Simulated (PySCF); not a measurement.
PySCF input (TPSSh/def2-TZVPD):

```python
from pyscf import gto, scf, dft

mol = gto.M(
    atom='''
    Sn    0.02705705   -0.00874175   -0.00653606
    O     1.83072166   -0.59148011   -0.44223963
    F    -0.75924037   -0.37420131    1.63564268
    F    -1.01838471    0.94852667   -1.20622937
    ''',
    basis='def2-tzvpd',
    ecp='def2-tzvp',
    charge=1,
    spin=1,
    verbose=4,
)

mf = dft.UKS(mol, xc='tpssh').density_fit(auxbasis='def2-universal-jkfit')
mf.grids.level = 3
mf.conv_tol = 1e-9
mf.max_cycle = 100
mf.max_memory = 1500
mf.kernel()
if not mf.converged:
    mf = mf.newton()
    mf.kernel(mf.make_rdm1())
for _ in range(2):
    mo, _, stable, _ = mf.stability(return_status=True)
    if stable:
        break
    mf.kernel(mf.make_rdm1(mo, mf.mo_occ))
mf.analyze()
```

Output:

```
ECP def2-tzvp not found for  O
ECP def2-tzvp not found for  F
PySCF version 2.14.0

[INPUT] verbose = 4
[INPUT] num. atoms = 4
[INPUT] num. electrons = 47
[INPUT] charge = 1
[INPUT] spin (= nelec alpha-beta = 2S) = 1
[INPUT] symmetry False subgroup None
[INPUT] Mole.unit = angstrom
[INPUT] Symbol           X                Y                Z      unit          X                Y                Z       unit  Magmom
[INPUT]  1 Sn     0.027057050000  -0.008741750000  -0.006536060000 AA    0.051130414239  -0.016519513349  -0.012351363334 Bohr   0.0
[INPUT]  2 O      1.830721660000  -0.591480110000  -0.442239630000 AA    3.459562547709  -1.117735416028  -0.835711782129 Bohr   0.0
[INPUT]  3 F     -0.759240370000  -0.374201310000   1.635642680000 AA   -1.434756362013  -0.707137991353   3.090916702850 Bohr   0.0
[INPUT]  4 F     -1.018384710000   0.948526670000  -1.206229370000 AA   -1.924468191345   1.792455628146  -2.279443152707 Bohr   0.0

nuclear repulsion = 197.258157863809
number of shells = 60
number of NR pGTOs = 262
number of NR cGTOs = 176
basis = def2-tzvpd
ecp = def2-tzvp

******** <class 'pyscf.df.df_jk.DFUKS'> ********
method = DFUKS
initial guess = minao
damping factor = 0
level_shift factor = 0
DIIS = <class 'pyscf.scf.diis.CDIIS'>
diis_start_cycle = 1
diis_space = 8
diis_damp = 0
SCF conv_tol = 1e-09
SCF conv_tol_grad = None
SCF max_cycles = 100
direct_scf = False
number electrons alpha = 24  beta = 23
XC library pyscf.dft.libxc version 7.1.2
    S. Lehtola, C. Steigemann, M. J. T. Oliveira, and M. A. L. Marques,  SoftwareX 7, 1–5 (2018)
XC functionals = tpssh
    V. N. Staroverov, G. E. Scuseria, J. Tao, and J. P. Perdew,  J. Chem. Phys. 119, 12129 (2003)
radial grids:
    Treutler-Ahlrichs [JCP 102, 346 (1995); DOI:10.1063/1.469408] (M4) radial grids

becke partition: Becke, JCP 88, 2547 (1988); DOI:10.1063/1.454033
pruning grids: <function nwchem_prune>
grids dens level: 3
symmetrized grids: False
atomic radii adjust function: <function treutler_atomic_radii_adjust>
small_rho_cutoff = 0
Set gradient conv threshold to 3.16228e-05
tot grids = 64568
******** <class 'pyscf.df.df.DF'> ********
auxbasis = def2-universal-jkfit
init E= -452.472609408961
  alpha nocc = 24  HOMO = -0.722044416846328  LUMO = -0.676992173589191
  beta  nocc = 23  HOMO = -0.731248385201512  LUMO = -0.72204441684633

WARN: HOMO -0.722044416846328 >= LUMO -0.72204441684633
[...]
  beta  nocc = 23  HOMO = -0.591083075340141  LUMO = -0.474676897062608
  HOMO = -0.59108307534  LUMO = -0.474676897063  gap/eV = 3.16757
Extra cycle  E= -488.870251393072  delta_E= 4.77e-12  |g|= 1.02e-05  |ddm|= 1.55e-05
converged SCF energy = -488.870251393072  <S^2> = 0.75741697  2S+1 = 2.0074033
uhf_internal: lowest eigs of H = [0.01431653 0.15362835 0.21027935]
<class 'pyscf.df.df_jk.DFUKS'> wavefunction is stable in the internal stability analysis
**** SCF Summaries ****
Total Energy =                        -488.870251393072294
Nuclear Repulsion Energy =             197.258157863809174
One-electron Energy =                -1138.876481830427338
Two-electron Energy =                  452.748072573545926
Two-electron Coulomb Energy =          499.972806211021293
DFT Exchange-Correlation Energy =      -47.224733637475381
HOMO-LUMO gap [eV] =                     3.167573452222882
**** MO energy ****
                             alpha | beta                alpha | beta
MO #1   energy= -24.8586379246413  | -24.8587816302618  occ= 1 | 1
MO #2   energy= -24.8586273001117  | -24.8587710326031  occ= 1 | 1
MO #3   energy= -19.434628636537   | -19.4063987381542  occ= 1 | 1
MO #4   energy= -5.38402925578303  | -5.38393822144614  occ= 1 | 1
MO #5   energy= -3.74679253998044  | -3.74699714045318  occ= 1 | 1
MO #6   energy= -3.73419562939069  | -3.73385068596095  occ= 1 | 1
MO #7   energy= -3.73332395239447  | -3.73318074465624  occ= 1 | 1
MO #8   energy= -1.43041394342385  | -1.4304822958604   occ= 1 | 1
MO #9   energy= -1.42758318515783  | -1.42789395371898  occ= 1 | 1
MO #10  energy= -1.36193468202992  | -1.35497150228905  occ= 1 | 1
MO #11  energy= -1.34578221841168  | -1.34602986770741  occ= 1 | 1
MO #12  energy= -1.34498203519548  | -1.34543601378052  occ= 1 | 1
MO #13  energy= -1.31920765578893  | -1.31899185992099  occ= 1 | 1
MO #14  energy= -1.30019868979557  | -1.29977313923357  occ= 1 | 1
MO #15  energy= -1.22845799414255  | -1.15785384172191  occ= 1 | 1
MO #16  energy= -0.777555869183292 | -0.773954364465357 occ= 1 | 1
MO #17  energy= -0.703197612179513 | -0.690318198979096 occ= 1 | 1
MO #18  energy= -0.679621979066986 | -0.667247833248253 occ= 1 | 1
MO #19  energy= -0.672805062587187 | -0.660442946641822 occ= 1 | 1
MO #20  energy= -0.660787521713773 | -0.644034657561044 occ= 1 | 1
MO #21  energy= -0.643869650880398 | -0.641168622055629 occ= 1 | 1
MO #22  energy= -0.641130961510213 | -0.626897890751935 occ= 1 | 1
MO #23  energy= -0.636943780628212 | -0.591083075340141 occ= 1 | 1
MO #24  energy= -0.613438028576151 | -0.474676897062608 occ= 1 | 0
MO #25  energy= -0.426033386144287 | -0.418037442923843 occ= 0 | 0
MO #26  energy= -0.339159105268898 | -0.339612431413698 occ= 0 | 0
MO #27  energy= -0.219502188639177 | -0.205640966398255 occ= 0 | 0
MO #28  energy= -0.1972613765377   | -0.192200140567873 occ= 0 | 0
MO #29  energy= -0.138442340737061 | -0.137229085098102 occ= 0 | 0
MO #30  energy= -0.0895557144605833 | -0.0890885570862187 occ= 0 | 0
MO #31  energy= -0.0890962301282274 | -0.0876638025181815 occ= 0 | 0
MO #32  energy= -0.0847850924099759 | -0.0839487142896597 occ= 0 | 0
MO #33  energy= -0.0784945203966663 | -0.0790702873472293 occ= 0 | 0
MO #34  energy= -0.0692629255693165 | -0.0672761081284594 occ= 0 | 0
MO #35  energy= -0.0645654503962388 | -0.0630646008172722 occ= 0 | 0
MO #36  energy= -0.0591861804567212 | -0.0516851680465575 occ= 0 | 0
MO #37  energy= -0.0504489542763337 | -0.0490724015217789 occ= 0 | 0
MO #38  energy= -0.0119879469001697 | -0.0104357921010673 occ= 0 | 0
MO #39  energy= 0.006526348125166  | 0.00680394355433431 occ= 0 | 0
MO #40  energy= 0.0131141362744826 | 0.017571838353046  occ= 0 | 0
MO #41  energy= 0.0240547383212768 | 0.0240877985933893 occ= 0 | 0
MO #42  energy= 0.0253834107425101 | 0.0262838185950839 occ= 0 | 0
MO #43  energy= 0.0348862001448088 | 0.0345524167148775 occ= 0 | 0
MO #44  energy= 0.0376639890967431 | 0.0387414699024829 occ= 0 | 0
MO #45  energy= 0.0636316516556507 | 0.0664591284602654 occ= 0 | 0
MO #46  energy= 0.0750093530181416 | 0.074846395739391  occ= 0 | 0
MO #47  energy= 0.0825365028541507 | 0.0826209575829607 occ= 0 | 0
MO #48  energy= 0.0894682563152989 | 0.0905333295613187 occ= 0 | 0
MO #49  energy= 0.0916053738831711 | 0.092673126103561  occ= 0 | 0
MO #50  energy= 0.105408659746649  | 0.105666702984341  occ= 0 | 0
MO #51  energy= 0.128342434690818  | 0.131225521725763  occ= 0 | 0
MO #52  energy= 0.148944537677209  | 0.151140638100572  occ= 0 | 0
MO #53  energy= 0.154300049900975  | 0.159138872262179  occ= 0 | 0
MO #54  energy= 0.181512093450227  | 0.187633562921488  occ= 0 | 0
MO #55  energy= 0.208930547284713  | 0.212578456393282  occ= 0 | 0
MO #56  energy= 0.216533631659872  | 0.225950805949984  occ= 0 | 0
MO #57  energy= 0.248924963637442  | 0.249369253053668  occ= 0 | 0
MO #58  energy= 0.281426919214239  | 0.290122244963834  occ= 0 | 0
MO #59  energy= 0.305608382191954  | 0.306542497460719  occ= 0 | 0
MO #60  energy= 0.318010341469153  | 0.31811327979684   occ= 0 | 0
MO #61  energy= 0.325329396444602  | 0.33036376478462   occ= 0 | 0
MO #62  energy= 0.328756577929183  | 0.343805181656263  occ= 0 | 0
MO #63  energy= 0.35407246269148   | 0.364492518910917  occ= 0 | 0
MO #64  energy= 0.379939752536043  | 0.381811740354873  occ= 0 | 0
MO #65  energy= 0.392981182998185  | 0.396139092044319  occ= 0 | 0
MO #66  energy= 0.397800077506506  | 0.40438556719669   occ= 0 | 0
MO #67  energy= 0.433835331527864  | 0.433832700965359  occ= 0 | 0
MO #68  energy= 0.446027843123054  | 0.453347978717117  occ= 0 | 0
MO #69  energy= 0.4687796803559    | 0.469558173356083  occ= 0 | 0
MO #70  energy= 0.472051339737038  | 0.472225583413383  occ= 0 | 0
MO #71  energy= 0.491311274718961  | 0.495477370884699  occ= 0 | 0
MO #72  energy= 0.514520830945067  | 0.514768065735018  occ= 0 | 0
MO #73  energy= 0.536758361176086  | 0.537282768522331  occ= 0 | 0
MO #74  energy= 0.537337584076525  | 0.538658288848817  occ= 0 | 0
MO #75  energy= 0.562001332111175  | 0.562486896526929  occ= 0 | 0
MO #76  energy= 0.577898436567137  | 0.580063979427861  occ= 0 | 0
MO #77  energy= 0.58979397023511   | 0.590516181977103  occ= 0 | 0
MO #78  energy= 0.612326503996466  | 0.625957588455293  occ= 0 | 0
MO #79  energy= 0.705602875228601  | 0.706382694521373  occ= 0 | 0
MO #80  energy= 0.729058346452377  | 0.734785849826379  occ= 0 | 0
MO #81  energy= 0.734448161469343  | 0.741464339593364  occ= 0 | 0
MO #82  energy= 0.746960752456957  | 0.751020054463014  occ= 0 | 0
MO #83  energy= 0.757607382578809  | 0.762264434595765  occ= 0 | 0
MO #84  energy= 0.764152072978225  | 0.763443027144635  occ= 0 | 0
MO #85  energy= 0.774820410622067  | 0.780598496393775  occ= 0 | 0
MO #86  energy= 0.794290562286799  | 0.793465369635481  occ= 0 | 0
MO #87  energy= 0.828641281323272  | 0.83680081666585   occ= 0 | 0
MO #88  energy= 0.874175279624893  | 0.875971311118207  occ= 0 | 0
MO #89  energy= 0.912224271126925  | 0.912265758869459  occ= 0 | 0
MO #90  energy= 0.913089840073953  | 0.915322871332793  occ= 0 | 0
MO #91  energy= 0.919873893007466  | 0.922964576103067  occ= 0 | 0
MO #92  energy= 0.946184661114154  | 0.95189373197326   occ= 0 | 0
MO #93  energy= 0.951324049849864  | 0.952966101231331  occ= 0 | 0
MO #94  energy= 0.954024120386677  | 0.95380345952901   occ= 0 | 0
MO #95  energy= 1.04016156788535   | 1.04301259147745   occ= 0 | 0
MO #96  energy= 1.16280285616353   | 1.16559344985439   occ= 0 | 0
MO #97  energy= 1.24997009949568   | 1.25117747393949   occ= 0 | 0
MO #98  energy= 1.40859056034775   | 1.46345976591125   occ= 0 | 0
MO #99  energy= 1.41581721276675   | 1.47799844942545   occ= 0 | 0
MO #100 energy= 1.53897021787931   | 1.56379486884996   occ= 0 | 0
MO #101 energy= 1.55294016488651   | 1.59311126094025   occ= 0 | 0
MO #102 energy= 1.83238320338836   | 1.84668964114055   occ= 0 | 0
MO #103 energy= 1.97041256394324   | 1.97072506376861   occ= 0 | 0
MO #104 energy= 1.97771118674327   | 1.97763447025799   occ= 0 | 0
[...]
```
